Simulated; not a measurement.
Reactions of CH₃AlF₂, SMILES `[CH3][Al]([F])[F]`.

Calculated with an electronic-structure code (gas phase, PBE0-D4/def2-TZVP geometries, no zero-point term in ΔE). CBS: MP2 limit from def2 TZ/QZ plus the TZ coupled-cluster correction, frozen cores. This one scheme is used for every species. Open shells (•) are unrestricted, without spin–orbit coupling. Elements past krypton have def2 core potentials. For Ge, I outer-core shells are correlated without core-valence functions, which leaves a few kJ/mol of doubt a bond. Scalar relativity is left out up to krypton. Each species was taken in one conformer, which may not be the lowest.

Q: Order these by ΔE at CCSD(T)/CBS, lowest first. (An estimate is asked.)
A. `[CH3][Al]([F])[F]` + `[OH][GeH2][SiH](O)O` → `CO[SiH](O)[GeH2][OH]` + `[F][AlH][F]`
B. `[CH3][Al]([F])[F]` → `[F][Al][F]`• + `[CH3]`•
C. `[CH3][Al]([F])[F]` + HI → `[F][Al]([F])[I]` + CH₄
D. `[CH3][Al]([F])[F]` + `CCO` → `CC[O][Al]([F])[F]` + CH₄
E. `[CH3][Al]([F])[F]` + H–F → `[F][Al]([F])[F]` + CH₄
F. `[CH3][Al]([F])[F]` + CH₃OH → `C[O][Al]([CH3])[F]` + H–F

A: E (-40.1 kcal/mol), C (-33.7 kcal/mol), D (-29.8 kcal/mol), F (+11.7 kcal/mol), A (+24.9 kcal/mol), B (+88.9 kcal/mol).

Largest T1 diagnostic: 0.015, for `[F][Al][F]`•.

Wall times of runs on species here: PBE0-D4/def2-TZVP vibrational analysis (12 runs), 1.2 s to 2.4 min each. They ran on 2 to 4 threads of AMD EPYC 7R13 or Arm Neoverse V2 (where recorded). Some shared hosts; development build.
